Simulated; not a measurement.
Consider the cleavage of the Si–B bond: `CB[SiH2]O` + `N#CN` → `N#CN[SiH2]O` + `BC`.

Calculated with an electronic-structure code (gas phase, PBE0-D4/def2-TZVP geometries, no zero-point term in ΔE). CCSD(T)/CBS is the MP2 limit (def2-TZVPP, def2-QZVPP) plus CCSD(T) − MP2 in def2-TZVPP, frozen cores. This one scheme is used for every species. DFT in def2-TZVPP. B3LYP here is the variant with VWN-RPA as its local correlation; programs differ in this. HSE06 is defined as in plane-wave codes. Each species was taken in one conformer, which may not be the lowest.

```
             level  ΔE (kJ/mol)  difference from CCSD(T)/CBS
       LDA (SPW92)        -80.5                         17.5
            PBE-D4        -78.4                         19.6
         revPBE-D4        -80.1                         17.9
           BLYP-D4        -91.3                          6.7
         r2SCAN-D4        -91.5                          6.5
            B97M-V        -88.5                          9.5
           PBE0-D4        -84.8                         13.2
        r2SCANh-D4        -92.9                          5.1
        r2SCAN0-D4        -94.9                          3.1
          HSE06-D4        -84.8                         13.2
          BHLYP-D4       -102.8                         -4.8
      CAM-B3LYP-D4        -99.4                         -1.4
           ωB97X-V        -93.9                          4.1
           ωB97M-V        -98.5                         -0.5
            B2PLYP       -100.4                         -2.4
          PBE-QIDH        -96.3                          1.7
               PBE        -78.0                         20.0
            revPBE        -76.8                         21.2
            r2SCAN        -91.5                          6.5
             B3LYP        -94.7                          3.3
           r2SCANh        -92.9                          5.1
           r2SCAN0        -94.8                          3.2
             HSE06        -84.6                         13.4
             BHLYP       -102.8                         -4.8
RPA@PBE/def2-TZVPP        -97.0                          1.0
       HF/def2-SVP       -103.4                         -5.4
      MP2/def2-SVP       -100.2                         -2.2
     CCSD/def2-SVP        -92.0                          6.0
  CCSD(T)/def2-SVP        -91.2                          6.8
     HF/def2-TZVPP       -111.1                        -13.1
    MP2/def2-TZVPP       -107.1                         -9.1
SCS-MP2/def2-TZVPP       -107.0                         -9.0
   CCSD/def2-TZVPP        -98.7                         -0.7
CCSD(T)/def2-TZVPP        -97.8                          0.2
     HF/def2-QZVPP       -112.6                        -14.6
    MP2/def2-QZVPP       -107.7                         -9.7
SCS-MP2/def2-QZVPP       -107.6                         -9.6
      HF/CBS(def2)       -112.8                        -14.8
     MP2/CBS(def2)       -107.4                         -9.4
    CCSD/CBS(def2)        -99.0                         -1.0
       CCSD(T)/CBS        -98.0                            0
```

Largest T1 diagnostic among the species: 0.014.

Leaving LDA and LC-ωPBE aside and taking each functional with its dispersion term where it has one, the values spread over 24.4 kJ/mol, from BHLYP-D4 to PBE-D4. From r2SCAN to r2SCAN0 (25 % exact exchange), in def2-TZVPP and without D4, ΔE moves by −3.3 kJ/mol. In def2-TZVPP, CCSD(T) changes the Hartree–Fock value by +13.3 kJ/mol (the triples alone add +1.0 kJ/mol) and MP2 changes it by +4.0 kJ/mol.

CCSD(T)/CBS has its own doubt, a few kJ/mol and more with outer-core shells, so smaller differences from it don't rank the levels.

Wall-clock times of runs on species here (5 to 11 atoms): revPBE-D4/def2-TZVPP single point (4 runs), 0.7 to 2.2 s each; BHLYP-D4/def2-TZVPP single point (4 runs), 0.9 to 3.2 s each; r2SCAN-D4/def2-TZVPP single point (4 runs), 1.8 to 5.5 s each; B3LYP-D4/def2-TZVPP single point (4 runs), 1.1 to 4.9 s each; PBE0-D4/def2-TZVP relaxation (4 runs), 7.5 to 37 s each; PBE0-D4/def2-TZVP vibrational analysis (4 runs), 12 s to 2.7 min each. They ran on 2 to 4 threads of various AMD EPYC and Arm Neoverse processors (where recorded). Some hosts were shared, and the program was a development build.
